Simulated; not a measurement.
The input (input.yaml):

```yaml
crystal:
  periodic: [false, false, false]
  atoms:
    - { symbol: Al, position_ang: [-0.072233, -0.115984, 0.093791] }
    - { symbol: Cl, position_ang: [-0.163806, 0.01137, 2.305846] }
    - { symbol: F, position_ang: [1.418405, 0.3866, -0.495847] }
    - { symbol: C, position_ang: [-1.71338, 0.012654, -0.92589] }
    - { symbol: H, position_ang: [-2.552944, -0.521924, -0.435988] }
    - { symbol: H, position_ang: [-2.013897, 1.076111, -1.038518] }
    - { symbol: H, position_ang: [-1.583467, -0.403758, -1.946962] }
    - { symbol: F, position_ang: [0.278015, -2.021496, 0.559486] }
    - { symbol: H, position_ang: [0.225407, -1.719773, 1.514183] }
basis:
  gaussian: { orbitals: def2-SVP }
hamiltonian:
  xc: pbe
  dispersion: d4
neb:
  order_check: false
  images: 7
  f_tol: 0.05
  max_iterations: 60
  final_atoms:
    - { symbol: Al, position_ang: [0.00388725, -0.48281266, -0.17574346] }
    - { symbol: Cl, position_ang: [-0.10640756, 0.05251719, 2.31253917] }
    - { symbol: F, position_ang: [1.45786905, 0.19583889, -0.66613762] }
    - { symbol: C, position_ang: [-1.70463912, -0.02276667, -0.9633666] }
    - { symbol: H, position_ang: [-2.44940733, -0.83534393, -0.83624657] }
    - { symbol: H, position_ang: [-2.11572486, 0.89144113, -0.48597416] }
    - { symbol: H, position_ang: [-1.60177964, 0.18623595, -2.04876674] }
    - { symbol: F, position_ang: [0.22753873, -2.04419152, 0.56409296] }
    - { symbol: H, position_ang: [0.11076347, -1.23711837, 1.92970403] }
  initial_path:
    images:
      - { positions_ang: [[-0.072233, -0.115984, 0.093791], [-0.163806, 0.01137, 2.305846], [1.418405, 0.3866, -0.495847], [-1.71338, 0.012654, -0.92589], [-2.552944, -0.521924, -0.435988], [-2.013897, 1.076111, -1.038518], [-1.583467, -0.403758, -1.946962], [0.278015, -2.021496, 0.559486], [0.225407, -1.719773, 1.514183]] }
      - { positions_ang: [[-0.05430403, -0.08701448, 0.07250928], [-0.12590031, -0.00128701, 2.37646967], [1.43050081, 0.29342781, -0.57928362], [-1.71054627, 0.01285293, -0.94040462], [-2.48032109, -0.62166252, -0.51984963], [-2.08752221, 1.02906341, -0.94588359], [-1.56146578, -0.28258, -1.97832811], [0.22888964, -1.99010766, 0.5715746], [0.18276925, -1.64889249, 1.57329702]] }
      - { positions_ang: [[-0.03637506, -0.05804496, 0.05122756], [-0.08799462, -0.01394402, 2.44709333], [1.44259661, 0.20025563, -0.66272023], [-1.70771255, 0.01305186, -0.95491924], [-2.40769819, -0.72140103, -0.60371126], [-2.16114742, 0.98201582, -0.85324917], [-1.53946456, -0.16140201, -2.00969422], [0.17976427, -1.95871931, 0.5836632], [0.1401315, -1.57801198, 1.63241104]] }
      - { positions_ang: [[-0.01844609, -0.02907544, 0.02994585], [-0.05008892, -0.02660102, 2.517717], [1.45469242, 0.10708344, -0.74615685], [-1.70487882, 0.01325079, -0.96943387], [-2.33507528, -0.82113955, -0.68757288], [-2.23477263, 0.93496823, -0.76061476], [-1.51746333, -0.04022401, -2.04106034], [0.13063891, -1.92733097, 0.5957518], [0.09749375, -1.50713147, 1.69152505]] }
      - { positions_ang: [[-0.00051712, -0.00010592, 0.00866413], [-0.01218323, -0.03925803, 2.58834066], [1.46678822, 0.01391126, -0.82959347], [-1.70204509, 0.01344972, -0.98394849], [-2.26245238, -0.92087806, -0.77143451], [-2.30839783, 0.88792064, -0.66798035], [-1.49546211, 0.08095399, -2.07242645], [0.08151355, -1.89594263, 0.6078404], [0.054856, -1.43625096, 1.75063907]] }
      - { positions_ang: [[0.00058397, -0.12078261, -0.03743777], [-0.03573931, -0.01631423, 2.51939029], [1.46455843, 0.05939316, -0.78872951], [-1.7026936, 0.00439563, -0.97880302], [-2.30919112, -0.89949453, -0.78763753], [-2.26022959, 0.88880076, -0.6224788], [-1.52204149, 0.10727448, -2.06651152], [0.11801984, -1.93300485, 0.59690354], [0.06883287, -1.38646781, 1.79540531]] }
      - { positions_ang: [[0.00168506, -0.24145929, -0.08353967], [-0.05929539, 0.00662958, 2.45043992], [1.46232864, 0.10487507, -0.74786555], [-1.70334211, -0.00465847, -0.97365755], [-2.35592986, -0.878111, -0.80384054], [-2.21206135, 0.88968088, -0.57697726], [-1.54862087, 0.13359497, -2.06059659], [0.15452614, -1.97006708, 0.58596668], [0.08280974, -1.33668467, 1.84017155]] }
      - { positions_ang: [[0.00278616, -0.36213598, -0.12964157], [-0.08285148, 0.02957338, 2.38148954], [1.46009885, 0.15035698, -0.70700158], [-1.70399061, -0.01371257, -0.96851207], [-2.40266859, -0.85672746, -0.82004355], [-2.1638931, 0.890561, -0.53147571], [-1.57520026, 0.15991546, -2.05468166], [0.19103244, -2.0071293, 0.57502982], [0.0967866, -1.28690152, 1.88493779]] }
      - { positions_ang: [[0.00388725, -0.48281266, -0.17574346], [-0.10640756, 0.05251719, 2.31253917], [1.45786905, 0.19583889, -0.66613762], [-1.70463912, -0.02276667, -0.9633666], [-2.44940733, -0.83534393, -0.83624657], [-2.11572486, 0.89144113, -0.48597416], [-1.60177964, 0.18623595, -2.04876674], [0.22753873, -2.04419152, 0.56409296], [0.11076347, -1.23711837, 1.92970403]] }
```

Command:

```bash
$ dft run input.yaml --threads 2 --pin off --max-ram 3072MiB --backend cpu --events-out ev --progress --plain --runs-dir out
```

Hardware: 2 threads of Arm Neoverse V1 (shared host).

Problem. Roughly how long does this run take, and how much memory?

Solution. 4.7 min, with a peak of 0.14 GiB, for 25 band iterations.
